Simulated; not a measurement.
Born–Oppenheimer molecular dynamics of C$_{2}$H$_{8}$BClN$_{2}$ (14 atoms, charge 0, multiplicity 1). It starts from a rough guess of a transition structure, not a stationary point.

Method: UKS PBE-D4/STO-3G.

- ensemble: NVE (velocity Verlet)
- time step: 0.5 fs
- steps asked: 150
- starting velocities drawn for: 100 K
- seed: 803685

Frames 1 fs apart, positions in Å, forces in eV/Å.

Velocities at 30.0 fs (Å/ps):

```
B 0.55 -1.52 -5.34
N -6.51 8.19 17.15
N 1.53 -10.56 -13.76
C 20.37 15.68 -11.74
C -12.25 -22.41 1.98
H -70.53 -54.99 18.20
Cl -1.24 3.72 4.59
H 27.77 21.63 43.29
H -1.05 -10.28 -78.10
H 23.79 42.16 -21.29
H 11.97 15.77 -8.82
H 8.15 29.90 -0.02
H 0.16 -18.95 26.12
H 9.88 -26.54 -14.32
```

```xyz
14
Properties=species:S:1:pos:R:3:forces:R:3 time_fs=30.0 energy_less_start_eV=-2.605 T=1775
B 0.205 0.949 0.602 4.69 -0.07 -4.52
N 1.674 1.229 0.255 -2.64 -0.46 1.22
N -0.167 -0.376 0.064 -1.11 -0.10 0.48
C -1.371 -1.042 0.681 0.48 0.42 -0.53
C 0.001 -0.972 -1.395 -1.16 0.07 3.47
H 0.959 -0.673 -1.778 0.95 0.77 -0.93
Cl -0.683 2.574 0.602 -0.38 -0.77 0.87
H 2.134 2.148 0.369 -0.22 1.01 0.15
H 2.455 0.544 0.144 -0.38 -0.84 0.09
H -1.619 -0.612 1.652 -0.05 0.44 0.59
H -2.240 -0.956 0.027 -0.85 0.09 -0.44
H -1.182 -2.106 0.827 0.22 -0.90 0.13
H 0.017 -2.085 -1.252 -0.13 0.36 -0.25
H -0.913 -0.675 -1.969 0.59 -0.02 -0.33
14
Properties=species:S:1:pos:R:3:forces:R:3 time_fs=31.0 energy_less_start_eV=-2.483 T=1699
B 0.207 0.947 0.595 4.41 -0.09 -4.52
N 1.667 1.237 0.273 -0.90 -0.16 1.03
N -0.166 -0.387 0.051 -0.50 0.61 0.38
C -1.351 -1.026 0.670 -0.54 0.64 -0.27
C -0.012 -0.994 -1.391 -3.06 -0.71 4.43
H 0.897 -0.723 -1.766 3.61 1.57 -2.02
Cl -0.684 2.577 0.607 -0.35 -0.89 0.87
H 2.160 2.173 0.412 -0.88 -0.35 -0.03
H 2.451 0.531 0.067 -1.27 0.11 0.37
H -1.595 -0.568 1.634 -0.03 0.27 0.45
H -2.232 -0.940 0.017 -0.60 0.02 -0.23
H -1.173 -2.080 0.827 0.22 -1.30 0.25
H 0.016 -2.102 -1.227 -0.28 0.30 -0.30
H -0.900 -0.701 -1.985 0.17 -0.01 -0.40
14
Properties=species:S:1:pos:R:3:forces:R:3 time_fs=32.0 energy_less_start_eV=-2.407 T=1652
B 0.214 0.946 0.583 3.96 -0.06 -4.44
N 1.659 1.245 0.291 0.50 -0.12 0.69
N -0.165 -0.397 0.037 0.19 1.32 0.20
C -1.331 -1.010 0.657 -1.71 0.42 0.22
C -0.027 -1.017 -1.384 -2.95 -0.68 4.41
H 0.867 -0.759 -1.772 4.26 1.68 -2.26
Cl -0.686 2.581 0.612 -0.31 -1.03 0.86
H 2.178 2.195 0.456 -1.34 -1.31 -0.23
H 2.435 0.518 -0.007 -1.86 0.92 0.78
H -1.572 -0.521 1.619 0.03 -0.01 0.14
H -2.229 -0.923 0.004 -0.21 -0.06 0.08
H -1.162 -2.068 0.830 0.12 -1.15 0.30
H 0.013 -2.117 -1.205 -0.39 0.09 -0.32
H -0.886 -0.728 -2.005 -0.27 0.00 -0.43
14
Properties=species:S:1:pos:R:3:forces:R:3 time_fs=33.0 energy_less_start_eV=-2.531 T=1728
B 0.224 0.944 0.568 3.33 0.03 -4.25
N 1.652 1.253 0.310 1.27 -0.34 0.28
N -0.164 -0.406 0.024 0.90 2.00 -0.03
C -1.312 -0.993 0.645 -2.83 -0.23 0.91
C -0.045 -1.041 -1.374 -0.38 0.23 2.96
H 0.877 -0.779 -1.800 2.28 0.98 -1.30
Cl -0.687 2.584 0.617 -0.26 -1.19 0.84
H 2.183 2.204 0.497 -1.49 -1.69 -0.38
H 2.402 0.515 -0.073 -1.99 1.39 1.16
H -1.548 -0.475 1.606 0.07 -0.30 -0.16
H -2.229 -0.908 -0.009 0.17 -0.14 0.36
H -1.149 -2.066 0.836 -0.05 -0.53 0.25
H 0.006 -2.130 -1.186 -0.45 -0.23 -0.29
H -0.875 -0.755 -2.029 -0.57 0.00 -0.34
14
Properties=species:S:1:pos:R:3:forces:R:3 time_fs=34.0 energy_less_start_eV=-2.616 T=1782
B 0.237 0.942 0.549 2.53 0.17 -3.96
N 1.645 1.260 0.329 1.40 -0.76 -0.11
N -0.163 -0.414 0.011 1.57 2.60 -0.28
C -1.296 -0.976 0.634 -3.73 -1.03 1.66
C -0.062 -1.064 -1.361 2.40 1.30 0.87
H 0.908 -0.790 -1.839 -0.23 0.12 0.04
Cl -0.689 2.586 0.622 -0.21 -1.36 0.81
H 2.174 2.198 0.535 -1.30 -1.47 -0.43
H 2.349 0.524 -0.129 -1.66 1.47 1.37
H -1.524 -0.431 1.592 0.07 -0.53 -0.35
H -2.227 -0.893 -0.017 0.40 -0.19 0.53
H -1.137 -2.068 0.845 -0.22 0.23 0.15
H -0.005 -2.146 -1.170 -0.44 -0.49 -0.24
H -0.869 -0.782 -2.056 -0.61 -0.05 -0.06
14
Properties=species:S:1:pos:R:3:forces:R:3 time_fs=35.0 energy_less_start_eV=-2.554 T=1743
B 0.252 0.941 0.526 1.56 0.33 -3.57
N 1.639 1.267 0.347 0.93 -1.36 -0.40
N -0.160 -0.420 -0.002 2.13 3.06 -0.49
C -1.282 -0.961 0.624 -4.31 -1.71 2.33
C -0.078 -1.086 -1.348 4.02 1.93 -1.08
H 0.938 -0.799 -1.879 -1.85 -0.48 1.04
Cl -0.690 2.589 0.628 -0.15 -1.54 0.76
H 2.152 2.178 0.569 -0.77 -0.64 -0.34
H 2.282 0.547 -0.171 -0.90 1.15 1.29
H -1.499 -0.392 1.574 0.02 -0.65 -0.35
H -2.221 -0.880 -0.021 0.46 -0.21 0.56
H -1.128 -2.069 0.854 -0.33 0.83 0.05
H -0.021 -2.167 -1.156 -0.39 -0.57 -0.19
H -0.869 -0.809 -2.083 -0.42 -0.13 0.39
14
Properties=species:S:1:pos:R:3:forces:R:3 time_fs=36.0 energy_less_start_eV=-2.395 T=1641
B 0.269 0.940 0.500 0.39 0.48 -3.06
N 1.634 1.273 0.366 0.03 -2.01 -0.51
N -0.156 -0.424 -0.016 2.48 3.34 -0.61
C -1.272 -0.946 0.616 -4.48 -2.10 2.80
C -0.091 -1.107 -1.335 4.62 2.00 -2.60
H 0.951 -0.813 -1.908 -2.54 -0.80 1.59
Cl -0.692 2.591 0.633 -0.10 -1.70 0.70
H 2.124 2.152 0.600 0.05 0.67 -0.08
H 2.205 0.581 -0.201 0.20 0.42 0.81
H -1.474 -0.360 1.553 -0.08 -0.64 -0.17
H -2.211 -0.870 -0.020 0.32 -0.21 0.45
H -1.121 -2.062 0.864 -0.38 1.14 -0.02
H -0.040 -2.192 -1.144 -0.32 -0.39 -0.16
H -0.873 -0.838 -2.107 -0.18 -0.20 0.86
14
Properties=species:S:1:pos:R:3:forces:R:3 time_fs=37.0 energy_less_start_eV=-2.211 T=1524
B 0.286 0.939 0.472 -0.98 0.58 -2.48
N 1.629 1.278 0.384 -0.73 -2.35 -0.35
N -0.150 -0.425 -0.030 2.56 3.41 -0.61
C -1.266 -0.934 0.611 -4.20 -2.13 2.99
C -0.100 -1.126 -1.324 4.59 1.63 -3.61
H 0.940 -0.835 -1.923 -2.57 -0.91 1.78
Cl -0.694 2.592 0.640 -0.05 -1.85 0.61
H 2.096 2.133 0.629 0.81 1.93 0.21
H 2.131 0.619 -0.224 1.41 -0.50 0.00
H -1.450 -0.334 1.531 -0.22 -0.51 0.16
H -2.198 -0.861 -0.014 0.01 -0.17 0.23
H -1.118 -2.045 0.874 -0.37 1.10 -0.02
H -0.062 -2.222 -1.133 -0.24 -0.02 -0.14
H -0.878 -0.868 -2.123 -0.02 -0.21 1.22
14
Properties=species:S:1:pos:R:3:forces:R:3 time_fs=38.0 energy_less_start_eV=-2.117 T=1464
B 0.302 0.939 0.441 -2.46 0.61 -1.87
N 1.623 1.281 0.402 -0.49 -2.00 -0.04
N -0.142 -0.425 -0.045 2.33 3.25 -0.47
C -1.263 -0.923 0.607 -3.56 -1.76 2.92
C -0.106 -1.144 -1.317 4.07 0.97 -4.02
H 0.904 -0.865 -1.921 -2.04 -0.85 1.60
Cl -0.695 2.593 0.646 -0.01 -1.96 0.51
H 2.075 2.131 0.661 1.04 2.25 0.26
H 2.070 0.653 -0.247 2.31 -1.09 -0.68
H -1.428 -0.312 1.510 -0.37 -0.29 0.54
H -2.186 -0.854 -0.006 -0.40 -0.11 -0.05
H -1.118 -2.017 0.884 -0.29 0.72 0.05
H -0.086 -2.251 -1.124 -0.15 0.41 -0.11
H -0.883 -0.900 -2.127 0.00 -0.16 1.38
14
Properties=species:S:1:pos:R:3:forces:R:3 time_fs=39.0 energy_less_start_eV=-2.148 T=1482
B 0.316 0.939 0.409 -3.88 0.61 -1.31
N 1.617 1.283 0.420 1.03 -1.15 0.00
N -0.133 -0.422 -0.060 1.83 2.88 -0.22
C -1.262 -0.913 0.606 -2.76 -0.98 2.60
C -0.108 -1.161 -1.312 2.92 0.19 -3.66
H 0.849 -0.903 -1.903 -0.79 -0.59 0.93
Cl -0.697 2.594 0.652 0.02 -2.04 0.40
H 2.064 2.150 0.695 0.62 1.38 -0.07
H 2.031 0.676 -0.276 2.58 -0.92 -0.63
H -1.409 -0.293 1.494 -0.49 -0.07 0.84
H -2.176 -0.848 0.001 -0.74 -0.05 -0.30
H -1.121 -1.982 0.894 -0.16 0.04 0.18
H -0.112 -2.277 -1.116 -0.03 0.75 -0.07
H -0.889 -0.934 -2.118 -0.14 -0.04 1.30
14
Properties=species:S:1:pos:R:3:forces:R:3 time_fs=40.0 energy_less_start_eV=-2.125 T=1465
B 0.326 0.940 0.375 -4.97 0.63 -0.87
N 1.612 1.284 0.438 3.07 -0.40 -0.42
N -0.123 -0.417 -0.075 1.13 2.34 0.08
C -1.264 -0.904 0.607 -2.03 0.07 2.15
C -0.108 -1.178 -1.310 0.95 -0.63 -2.39
H 0.788 -0.947 -1.878 1.30 -0.11 -0.36
Cl -0.699 2.594 0.658 0.03 -2.08 0.28
H 2.059 2.182 0.728 -0.05 0.04 -0.56
H 2.016 0.691 -0.310 2.30 -0.18 0.19
H -1.395 -0.275 1.486 -0.56 0.06 0.94
H -2.174 -0.843 0.006 -0.88 0.00 -0.41
H -1.126 -1.947 0.907 0.00 -0.76 0.35
H -0.138 -2.296 -1.109 0.10 0.89 0.01
H -0.896 -0.969 -2.096 -0.39 0.12 1.01
14
Properties=species:S:1:pos:R:3:forces:R:3 time_fs=41.0 energy_less_start_eV=-1.944 T=1352
B 0.332 0.941 0.341 -5.46 0.75 -0.54
N 1.609 1.285 0.456 4.63 0.01 -1.05
N -0.111 -0.410 -0.090 0.33 1.69 0.40
C -1.268 -0.895 0.610 -1.53 1.05 1.69
C -0.107 -1.196 -1.311 -1.35 -1.23 -0.59
H 0.739 -0.992 -1.856 3.69 0.42 -1.97
Cl -0.700 2.593 0.665 0.03 -2.09 0.16
H 2.053 2.215 0.756 -0.56 -1.00 -0.94
H 2.023 0.704 -0.342 1.82 0.58 1.22
H -1.387 -0.256 1.487 -0.57 0.06 0.79
H -2.180 -0.837 0.006 -0.74 0.02 -0.33
H -1.131 -1.919 0.922 0.13 -1.33 0.46
H -0.164 -2.306 -1.101 0.24 0.76 0.14
H -0.907 -1.002 -2.065 -0.66 0.31 0.57
```

Of the whole run (75 fs, mean temperature of the second half 1326 K): The conserved energy stayed within 0.55 meV per atom of its start (net change -0.26 meV per atom), so the integration is sound. The system heated up, since it started high on the potential surface and ran downhill. A run of 0.075 ps of so small a system gives no equilibrium averages. The orbitals stay closed-shell, which can raise the energy where a bond breaks towards radicals; this wasn't checked here. Limits of this set-up: minimal basis.

Run time: 11 min on 1 thread of Arm Neoverse V2 (shared host), peak memory 0.13 GiB.
